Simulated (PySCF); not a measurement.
CH6BeSSi. Atoms are numbered in the order given.

```xyz
10

Be     0.4070     0.1403     0.1672
S      0.0551    -0.5000    -1.5932
C     -1.7647    -0.8395    -1.5119
H     -2.0048    -1.5598    -0.7187
H     -2.0422    -1.2765    -2.4802
H     -2.3352     0.0871    -1.3657
Si     0.8306     0.8628     2.1702
H      0.3414    -0.0811     3.2265
H      0.1902     2.1883     2.4490
H      2.3011     1.0383     2.3997
```

Coordinates come from a B3LYP-D3(BJ)/def2-SVP optimisation. The values are those of a single conformer.

These are M06-2X/def2-TZVP in PySCF values and carry that method's errors.

ESP charges are fitted to the potential on shells at 1.4 to 2.0 van der Waals radii. Atomic charges (e):

```csv
atom,Löwdin,IAO,Mulliken,meta-Löwdin,ESP fit
Be1,-0.27,1.25,0.12,1.06,(withheld)
S2,0.39,-0.72,-0.11,-0.63,-0.30
C3,-0.49,-0.49,-0.41,-0.37,-0.48
H4,0.11,0.16,0.16,0.13,(withheld)
H5,0.12,0.17,0.16,0.14,(withheld)
H6,0.11,0.16,0.16,0.13,(withheld)
Si7,0.10,-0.20,-0.01,-0.22,(withheld)
H8,-0.03,-0.11,-0.03,-0.08,-0.03
H9,-0.03,-0.11,-0.02,-0.08,-0.03
H10,-0.02,-0.10,-0.02,-0.07,-0.02
```

Question: Complete the blanks. (An estimate is asked for; the answer gives what the named calculation found.)

Answer: 
- Be1, ESP fit: 0.42
- H4, ESP fit: 0.17
- H5, ESP fit: 0.22
- H6, ESP fit: 0.17
- Si7, ESP fit: -0.11
